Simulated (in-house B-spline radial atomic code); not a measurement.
Settings and results of a run for Cf IV (Cf3+). Method: scalar-relativistic (X2C) RPBE, spin-polarised, spherical fractional occupations, Fermi nucleus of rms radius 5.84348 fm. Calculated with a radial B-spline atomic code at the basis-set limit.

Command:
```bash
python run_scf.py task.json out
```
Settings (nuclear radius in fm, mass in u):
```
Z                98
configuration    [Rn] 5f9
hamiltonian      x2c
method           rpbe,pbe
spin_polarised   True
nucleus          fermi
rms_radius       5.84348
atomic_mass      251.07959
speed_of_light   137.035999084
```

Output (hartree, bohr):
```
 radial grid: 77 intervals, B-splines of order 8, outer radius 51.8919 bohr

 iter        energy (Eh)    residual
    1      -32929.278531    1.87e+00
    2      -32942.791865    8.30e-01
    3      -32955.919361    1.92e-01
    4      -32956.621137    4.96e-02
    5      -32956.688002    3.17e-02
    6      -32956.704009    4.81e-03
    7      -32956.704050    3.16e-03
    8      -32956.704418    4.32e-04
    9      -32956.704424    1.28e-05
   10      -32956.704424    6.88e-07

 total energy                    -32956.70442
 kinetic                           41907.1311
 electron-nucleus                 -86445.7761
 Hartree                           12131.4335
 exchange-correlation               -549.4930

 orbital      occ     eigenvalue          <r>       <r^2>       <1/r>       r_max
 1s up      1.000     -4956.0764    0.0114136 0.000190901     162.987    0.006097
 1s down    1.000     -4956.0764    0.0114136 0.000190901     162.987    0.006097
 2s up      1.000      -950.2041    0.0508835  0.00314583     39.4285     0.04345
 2s down    1.000      -950.2034    0.0508834  0.00314581     39.4286     0.04345
 2p up      3.000      -778.8959    0.0483974  0.00289338     27.0292     0.03708
 2p down    3.000      -778.8952    0.0483973  0.00289335     27.0293     0.03708
 3s up      1.000      -245.5642     0.133565   0.0205918     13.7282      0.1244
 3s down    1.000      -245.5393     0.133559   0.0205901     13.7292      0.1244
 3p up      3.000      -198.4833     0.138634   0.0224331     10.5062      0.1279
 3p down    3.000      -198.4571     0.138627   0.0224311     10.5069      0.1279
 3d up      5.000      -158.1623     0.127725   0.0190695     9.37631      0.1053
 3d down    5.000      -158.1415     0.127716   0.0190669     9.37694      0.1053
 4s up      1.000       -65.6103      0.28875   0.0943002     5.74751      0.2764
 4s down    1.000       -65.5950     0.288775   0.0943126     5.74629      0.2764
 4p up      3.000       -50.1610     0.312184    0.110841     4.63686      0.2968
 4p down    3.000       -50.1484     0.312188    0.110836     4.63629      0.2968
 4d up      5.000       -34.9959     0.324751    0.121353     4.09644      0.3008
 4d down    5.000       -34.9820     0.324719    0.121313     4.09626      0.3008
 5s up      1.000       -15.7933     0.590763    0.390331     2.54564      0.5654
 5s down    1.000       -15.7184      0.58967    0.388913     2.55255      0.5647
 5p up      3.000       -10.8503     0.664713    0.496035     2.08728      0.6282
 5p down    3.000       -10.7546     0.663253    0.493958     2.09362      0.6271
 4f up      7.000       -19.9682     0.315957    0.116136     3.73889      0.2579
 4f down    7.000       -19.9449     0.315895    0.116059     3.73893       0.258
 5d up      5.000        -5.7621     0.773499    0.679219     1.72515      0.7054
 5d down    5.000        -5.6482     0.771991    0.677033      1.7304      0.7037
 6s up      1.000        -3.1294      1.28698     1.84845     1.06106       1.184
 6s down    1.000        -3.0281      1.29713     1.87876     1.05048       1.188
 6p up      3.000        -1.9290       1.5807     2.80268    0.822238       1.415
 6p down    3.000        -1.8563      1.60273     2.88326    0.808492       1.427
 5f up      7.000        -1.2458      1.11727     1.50445     1.18371      0.8662
 5f down    2.000        -1.1346      1.14009      1.5816     1.16883      0.8651
```

Run time, properties included: 0.41 s on 1 thread of x86-64 server CPU, on a shared host.

One-electron X2C: radii and densities carry no picture-change correction, so inner-shell <1/r> comes out high (for 1s by about 2 % at Z = 33, 5 % at 54, 10 % at 75, 30 % at 118) and <r> low.
